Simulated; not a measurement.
Effect of the nuclear size on the hassium ion Hs+, [Rn] 5f14 6d5 7s2. All-electron calculation, Dirac Kohn-Sham, LDA (Slater exchange, Perdew-Wang correlation), spin-unpolarised, spherical densities, finite nucleus; open shells fill j = l - 1/2 first; Fermi nuclear charge, rms radius 5.97 fm. Program: a radial shooting solver on a logarithmic mesh with Libxc functionals. The rms radius is varied about that value; shifts are against it.

| rms radius (fm) | total energy shift (eV) | density at nucleus (e/bohr^3) | 1s1/2 shift (meV) | 2s1/2 shift (meV) | 6s1/2 shift (meV) | 6p1/2 shift (meV) | 7s1/2 shift (meV) | 6d5/2 shift (meV) | 7p1/2 (empty) shift (meV) |
|---|---|---|---|---|---|---|---|---|---|
| 5.1611 | -449 | 2.766e+07 | -163000 | -33100 | -144 | -11.6 | -15.3 | 7.06 | 1.35 |
| 5.5609 | -228 | 2.598e+07 | -82800 | -16800 | -72.9 | -5.90 | -7.77 | 3.58 | 0.682 |
| 5.9666 | 0 | 2.448e+07 | 0.000 | 0.000 | 0.000 | 0.000 | 0.000 | 0.000 | 0.000 |
| 6.253 | 162 | 2.354e+07 | 59000 | 12000 | 51.9 | 4.23 | 5.53 | -2.55 | -0.483 |
| 6.9272 | 549 | 2.159e+07 | 200000 | 40400 | 176 | 14.4 | 18.7 | -8.62 | -1.63 |

Slopes of the eigenvalues against <r^2> in GHz/fm^2, as finite differences over the two radii next to the reference (eigenvalue slopes, not the field-shift constants of lines): 1s1/2 4190000, 2s1/2 850000, 6s1/2 3690, 6p1/2 299, 7s1/2 393, 6d5/2 -181, 7p1/2 (empty) -34.5.

Timing: 5 timed runs behind this needed 0.29 to 0.3 s of wall time each (median 0.29 s), on one thread (processor not recorded).
